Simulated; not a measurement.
C₁₀H₁₈Hf⁻, that is HfCp*H3 with one electron more. Total charge -1; doublet. Geometry PBE-D4/def2-SVP; atoms count from 1.

```xyz
29

Hf    0.0950   -1.5015   -1.1246
C    -0.4159    1.8531   -2.0195
C    -0.1915    0.8647   -0.9087
C    -1.2178    0.2879   -0.0581
C    -2.6912    0.3484   -0.3366
C    -0.5856   -0.3126    1.0875
C    -1.2915   -0.9593    2.2418
C     0.8230   -0.1307    0.9640
C     1.8568   -0.5519    1.9653
C     1.0771    0.5844   -0.2593
C     2.4172    1.0083   -0.7851
H    -0.5144    2.9029   -1.6378
H    -1.3408    1.6307   -2.5901
H     0.4201    1.8533   -2.7485
H    -3.2438   -0.4123    0.2507
H    -2.9154    0.1522   -1.4099
H    -3.1331    1.3466   -0.0994
H    -0.6633   -1.7435    2.7116
H    -1.5558   -0.2201    3.0368
H    -2.2283   -1.4534    1.9151
H     1.5333   -1.4525    2.5260
H     2.0655    0.2517    2.7127
H     2.8140   -0.8105    1.4702
H     3.2365    0.4268   -0.3178
H     2.6256    2.0908   -0.6067
H     2.4959    0.8502   -1.8844
H    -1.3317   -2.5733   -0.4350
H     1.8393   -2.1616   -0.6917
H     0.0207   -2.1689   -2.9685
```

In the def2 sets Hf takes a core potential; there is no spin–orbit coupling. Single mean-field runs in def2-TZVP are fitted with def2-universal-jkfit. The highest occupied level of the relaxed charge -1 doublet lies above zero (up to 0.84 eV). By energy differences its removal costs 0.13 eV (each at its own geometry, to the charge 0 singlet, at PBE0-D4/def2-TZVP); self-interaction error and the lack of diffuse functions both raise the level. No other spin state of charge -1 was run.

**Question.** Estimate the Mulliken populations from the PBE0/def2-TZVP orbitals of the program.

**Answer.** 
| atom | charge (e) | spin (α − β) | d electrons |
| --- | --- | --- | --- |
| Hf1 | 0.31 | 0.87 | 2.21 |
| C2 | -0.35 | -0.07 | – |
| C3 | -0.20 | 0.12 | – |
| C4 | 0.04 | 0.07 | – |
| C5 | -0.42 | -0.01 | – |
| C6 | 0.07 | 0.00 | – |
| C7 | -0.42 | -0.01 | – |
| C8 | 0.07 | -0.01 | – |
| C9 | -0.42 | -0.01 | – |
| C10 | 0.04 | 0.07 | – |
| C11 | -0.42 | -0.01 | – |
| H12 | 0.07 | 0.04 | – |
| H13 | 0.11 | 0.00 | – |
| H14 | 0.11 | 0.00 | – |
| H15 | 0.12 | 0.00 | – |
| H16 | 0.12 | 0.01 | – |
| H17 | 0.10 | 0.01 | – |
| H18 | 0.11 | 0.00 | – |
| H19 | 0.09 | 0.01 | – |
| H20 | 0.12 | 0.00 | – |
| H21 | 0.11 | 0.00 | – |
| H22 | 0.09 | 0.01 | – |
| H23 | 0.12 | 0.00 | – |
| H24 | 0.12 | 0.00 | – |
| H25 | 0.10 | 0.01 | – |
| H26 | 0.12 | 0.01 | – |
| H27 | -0.30 | -0.04 | – |
| H28 | -0.30 | -0.04 | – |
| H29 | -0.33 | -0.02 | – |
Mulliken values and Mayer orders depend strongly on the basis.

**Question.** Where does the spin sit?

**Answer.** Summed by element: Hf 0.87, C 0.14, H 0.00, of 1 unpaired in all. Largest on single atoms: Hf1 0.87, C3 0.12, C4 0.07.

**Question.** And the Mayer bond orders between bonded heavy atoms (over 0.3)?

**Answer.** Hf1–C3 0.51 (2.39 Å); Hf1–C4 0.33 (2.46 Å); Hf1–C10 0.32 (2.46 Å); C2–C3 0.94 (1.50 Å); C3–C4 1.19 (1.45 Å); C3–C10 1.19 (1.45 Å); C4–C5 0.93 (1.50 Å); C4–C6 1.27 (1.44 Å); C6–C7 0.89 (1.50 Å); C6–C8 1.36 (1.43 Å); C8–C9 0.89 (1.50 Å); C8–C10 1.27 (1.44 Å); C10–C11 0.93 (1.50 Å).
